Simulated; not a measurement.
The numbers below are computed, except where a source is named.
Species: the polonium ion Po+. Configuration: [Xe] 4f14 5d10 6p3 6d2 (not the ground configuration). Level of theory: scalar-relativistic Kohn-Sham, BLYP, spin-polarised, spherical densities, point nucleus; open shells are filled with parallel spins first (spin-orbit coupling, left out, can overturn this in heavy ions) (a radial shooting solver on a logarithmic mesh with Libxc functionals).

Local quantities along the radius. ELF = 1/(1 + alpha^2) is the electron localisation function; alpha = (tau - tau_W)/tau_unif compares the Pauli kinetic energy density with that of the uniform gas (summed over spins); 4 pi r^2 rho is in e/bohr. tau is taken from the large components.

r (bohr),ELF,alpha,4 pi r^2 rho
0.001322,0.999,0.02435,20.62
0.001551,0.999,0.02620,25.52
0.001806,0.999,0.02840,31.06
0.002119,0.999,0.03136,37.89
0.002487,0.999,0.03520,45.81
0.002919,0.998,0.04024,54.78
0.003398,0.998,0.04660,64.17
0.003988,0.997,0.05568,74.71
0.004679,0.995,0.06835,85.51
0.005491,0.993,0.08651,95.96
0.006393,0.988,0.1117,104.9
0.007502,0.978,0.1515,112.3
0.008804,0.956,0.2136,116.9
0.01033,0.911,0.3124,118.2
0.01203,0.826,0.4596,116.4
0.01411,0.676,0.6928,112.1
0.01656,0.498,1.003,107.3
0.01944,0.371,1.303,104.5
0.02281,0.334,1.411,106.7
0.02655,0.386,1.260,114.8
0.03116,0.514,0.9721,129.0
0.03657,0.652,0.7310,145.4
0.04291,0.732,0.6057,157.7
0.04996,0.735,0.6009,160.2
0.05863,0.649,0.7350,151.7
0.0688,0.484,1.033,137.1
0.08074,0.359,1.336,126.7
0.09399,0.379,1.280,128.4
0.1103,0.531,0.9397,140.8
0.1294,0.678,0.6898,151.0
0.1519,0.706,0.6459,144.5
0.1768,0.585,0.8430,121.8
0.2075,0.355,1.349,96.09
0.2435,0.303,1.518,86.73
0.2858,0.494,1.013,94.97
0.3327,0.676,0.6924,103.0
0.3904,0.716,0.6302,95.63
0.4581,0.615,0.7908,72.81
0.5376,0.408,1.203,48.83
0.6309,0.308,1.498,34.66
0.7345,0.432,1.147,29.72
0.8619,0.636,0.7564,26.90
1.011,0.691,0.6686,22.02
1.187,0.603,0.8109,15.45
1.382,0.428,1.157,9.780
1.622,0.273,1.630,5.785
1.903,0.275,1.625,3.706
2.233,0.416,1.184,2.716
2.6,0.508,0.9840,2.120
3.051,0.462,1.078,1.561
3.58,0.339,1.397,1.058
4.201,0.221,1.877,0.6584
4.891,0.138,2.495,0.3831
5.74,0.074,3.529,0.1902
6.736,0.031,5.586,0.07867
7.904,0.009,10.39,0.02578
9.202,0.002,22.45,0.006895
10.8,0.000,62.85,0.001249
12.67,0.000,227.6,0.0001543

On this mesh the ELF has minima near r = 0.023, 0.081, 0.24, 0.63, 1.6 bohr, which separate the shells, and maxima near 0.050 (0.73), 0.15 (0.71), 0.39 (0.72), 1.0 (0.69), 2.6 (0.51).

The run behind this took 0.42 s of wall time on one thread (processor not recorded).
